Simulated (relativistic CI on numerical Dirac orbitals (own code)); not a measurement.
## Calculated levels, Es LXX

Computed by Dirac-Coulomb-Breit CI, KLI orbitals optimised for each configuration, QED by a radiative potential, unscaled Slater integrals (own radial code, finite nucleus).

Configurations in the expansion (outside the closed core [Ar]): 3d¹⁰4s², 3d¹⁰4s4p, 3d¹⁰4p², 3d¹⁰4s4d, 3d¹⁰4s4f, 3d¹⁰4d², 3d¹⁰4p4d, 3d¹⁰4f², 3d¹⁰4p4f, 3d¹⁰4d4f, 3d¹⁰4s5s, 3d¹⁰4s5p, 3d¹⁰4s5d, 3d¹⁰4s5f, 3d¹⁰4s5g, 3d¹⁰4s6s, 3d¹⁰4s6p, 3d¹⁰4s6d, 3d⁹4s²4p, 3d¹⁰4s6f, 3d¹⁰4s7s, 3d⁹4s²4d, 3d⁹4s²4f, 3d⁹4s²5s, 3d⁹4s²5p, 3d⁹4s²5d. Double excitations out of closed p, d and f shells are left out; levels of such configurations are missing from the list, as are those of other unlisted configurations, and high levels can miss mixing partners. These lack a partner that the ground configuration has and come out too high: 3d⁹4s²4p, 3d⁹4s²4d, 3d⁹4s²4f, 3d⁹4s²5s, 3d⁹4s²5p.

```
No.  Configuration  Term  J  E (10³ cm⁻¹)    %  Lifetime (s)  jj configuration (%)
  1        3d¹⁰4s²    ¹S  0           0.0  100                        closed (100)
  2       3d¹⁰4s4p   ³P°  0        1213.0  100                      4s 4p1/2 (100)
  3       3d¹⁰4s4p   ³P°  1        1313.5   70      2.00e-11        4s 4p1/2 (100)
  4        3d¹⁰4p²    ³P  0        2754.7   68      3.74e-12         4p1/2^2 (100)
  5       3d¹⁰4s4p   ³P°  2        5077.0  100      1.75e-09        4s 4p3/2 (100)
  6       3d¹⁰4s4p   ¹P°  1        5282.1   70      1.11e-13        4s 4p3/2 (100)
  7        3d¹⁰4p²    ³P  1        6530.1  100      1.46e-13     4p1/2 4p3/2 (100)
  8        3d¹⁰4p²    ¹D  2        6544.9   63      2.52e-13      4p1/2 4p3/2 (95)
  9       3d¹⁰4s4d    ³D  1        7096.4  100      1.15e-13        4s 4d3/2 (100)
 10       3d¹⁰4s4d    ³D  2        7162.4   69      8.93e-14         4s 4d3/2 (95)
 11       3d¹⁰4s4d    ³D  3        7856.6  100      8.38e-13        4s 4d5/2 (100)
 12       3d¹⁰4s4d    ¹D  2        7961.2   68      6.37e-13         4s 4d5/2 (97)
 13       3d¹⁰4p4d   ³F°  2        8370.5   75      6.59e-12     4p1/2 4d3/2 (100)
 14       3d¹⁰4p4d   ³D°  1        8593.1   51      8.63e-14     4p1/2 4d3/2 (100)
 15       3d¹⁰4p4d   ³P°  2        9254.4   48      7.78e-13     4p1/2 4d5/2 (100)
 16       3d¹⁰4p4d   ³F°  3        9262.7   48      9.86e-13      4p1/2 4d5/2 (98)
 17       3d¹⁰4s4f   ³F°  2        9921.6  100      1.03e-12        4s 4f5/2 (100)
 18       3d¹⁰4s4f   ³F°  3        9937.2   70      1.32e-12         4s 4f5/2 (98)
 19       3d¹⁰4s4f   ³F°  4       10149.5  100      2.15e-12        4s 4f7/2 (100)
 20       3d¹⁰4s4f   ¹F°  3       10211.2   68      1.76e-12         4s 4f7/2 (96)
 21        3d¹⁰4p²    ³P  2       10420.2   65      7.47e-14          4p3/2^2 (99)
 22        3d¹⁰4p²    ¹S  0       10528.3   68      7.77e-14         4p3/2^2 (100)
 23       3d¹⁰4p4f    ³G  3       11256.0   73      9.93e-13     4p1/2 4f5/2 (100)
 24       3d¹⁰4p4f    ³F  2       11338.0   46      9.56e-13      4p1/2 4f5/2 (99)
 25       3d¹⁰4p4f    ³D  3       11531.3   53      1.58e-12     4p1/2 4f7/2 (100)
 26       3d¹⁰4p4f    ³G  4       11543.1   42      2.03e-12     4p1/2 4f7/2 (100)
 27       3d¹⁰4p4d   ³D°  2       12325.3   52      6.61e-14     4p3/2 4d3/2 (100)
 28       3d¹⁰4p4d   ³P°  0       12364.6  100      6.68e-14     4p3/2 4d3/2 (100)
 29       3d¹⁰4p4d   ³P°  1       12380.5   58      6.64e-14     4p3/2 4d3/2 (100)
 30       3d¹⁰4p4d   ³F°  3       12390.9   50      6.64e-14      4p3/2 4d3/2 (98)
```

Energies count from the lowest computed level; ° marks odd parity; lifetimes are radiative, by E1, M1, E2, M2, E3 decay to levels of this space only; some are left blank where a channel outside the calculation adds to the decay or the decay crosses a small, uncertain gap. Filled j subshells are mostly left out of the jj labels.

The mean weight of the leading LS term, summed over parents, in these 30 levels is 72 %, and that of the leading jj configuration (from the same eigenvectors) 99 %, so jj coupling describes them better and the LS labels are nominal.

At this charge energies of transitions that change n are usually good to better than 1 %, and those within a shell (Δn = 0) to a few per cent.

LS names give the leading component of a level, which can be under half, so a name can repeat, a term be missing and a line seem to break the LS rules.

The calculation behind this took 1.7 s of wall time on one thread of Arm Neoverse V2. The host was shared, so the time is rough.
